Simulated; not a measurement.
Reactions of `[F][SnH2][AsH2]`.

Isolated molecules relaxed with PBE0-D4/def2-TZVP; ΔE leaves out vibrations. CCSD(T)/CBS adds triple-zeta CCSD(T) − MP2 to the extrapolated MP2 energy (def2 sets, frozen cores). This one scheme is used for every species. Functionals use def2-TZVPP. def2 core potentials past Kr. For As, Sn outer-core shells are correlated without core-valence functions, which leaves a few kJ/mol of doubt a bond. Scalar relativity is left out up to krypton. Each species was taken in one conformer, which may not be the lowest.

```json
{"reaction": "`[F][SnH2][AsH2]` + `C[SiH3]` → `C[SiH2][AsH2]` + `[F][SnH3]`", "ωB97M-V (kJ/mol)": "29", "r2SCAN-D4 (kJ/mol)": "29", "PBE-D4 (kJ/mol)": "29", "ωB97X-V (kJ/mol)": "27"}
{"reaction": "`[F][SnH2][AsH2]` + `CN(C)[SiH3]` → `CN([SiH3])[AsH2]` + `[CH3][SnH2][F]`", "ωB97M-V (kJ/mol)": "30", "r2SCAN-D4 (kJ/mol)": "36", "PBE-D4 (kJ/mol)": "39", "ωB97X-V (kJ/mol)": "29"}
{"reaction": "`[F][SnH2][AsH2]` + `[SiH3]CS` → `[F][SnH2][SH]` + `[SiH3]C[AsH2]`", "ωB97M-V (kJ/mol)": "-36", "r2SCAN-D4 (kJ/mol)": "-36", "PBE-D4 (kJ/mol)": "-30", "ωB97X-V (kJ/mol)": "-36"}
{"reaction": "`[F][SnH2][AsH2]` + `C=C[SiH2]N` → `[NH2][SnH2][F]` + `C=C[SiH2][AsH2]`", "ωB97M-V (kJ/mol)": "70", "r2SCAN-D4 (kJ/mol)": "67", "PBE-D4 (kJ/mol)": "62", "ωB97X-V (kJ/mol)": "65"}
{"reaction": "`[F][SnH2][AsH2]` + CH₃NH₂ → `C[NH][SnH2][F]` + arsine", "ωB97M-V (kJ/mol)": "53", "r2SCAN-D4 (kJ/mol)": "56", "PBE-D4 (kJ/mol)": "60", "ωB97X-V (kJ/mol)": "49"}
{"reaction": "`[F][SnH2][AsH2]` + `OC(F)(F)F` → `[F][SnH2][O]C(F)(F)F` + arsine", "ωB97M-V (kJ/mol)": "16", "r2SCAN-D4 (kJ/mol)": "18", "PBE-D4 (kJ/mol)": "27", "ωB97X-V (kJ/mol)": "11"}
{"reaction": "`[F][SnH2][AsH2]` + `C=CCC[SiH3]` → `C=[CH][SnH2][F]` + `[SiH3]CC[AsH2]`", "ωB97M-V (kJ/mol)": "76", "r2SCAN-D4 (kJ/mol)": "80", "PBE-D4 (kJ/mol)": "81", "ωB97X-V (kJ/mol)": "74"}
{"reaction": "`[F][SnH2][AsH2]` + `BF` → `FB[AsH2]` + `[F][SnH3]`", "ωB97M-V (kJ/mol)": "45", "r2SCAN-D4 (kJ/mol)": "43", "PBE-D4 (kJ/mol)": "44", "ωB97X-V (kJ/mol)": "42"}
```

Give the CCSD(T)/CBS values in the same order. (Estimate.)

Computed: 33, 27, -37, 67, 52, 17, 72, 51 kJ/mol.

Largest T1 diagnostic: 0.014, for `[F][SnH3]`.

Wall times of runs on species here (4 to 15 atoms): PBE-D4/def2-TZVPP single point (23 runs), 0.35 to 6 s each; B97M-V/def2-TZVPP single point (17 runs), 1 to 21 s each; wB97M-V/def2-TZVPP single point (23 runs), 1.1 to 27 s each; PBE0-D4/def2-TZVP vibrational analysis (17 runs), 2.1 s to 5.3 min each. They ran on 2 to 4 threads of various AMD EPYC, Arm Neoverse and Intel Xeon processors (where recorded). Some hosts were shared with other jobs. The program was a development build.
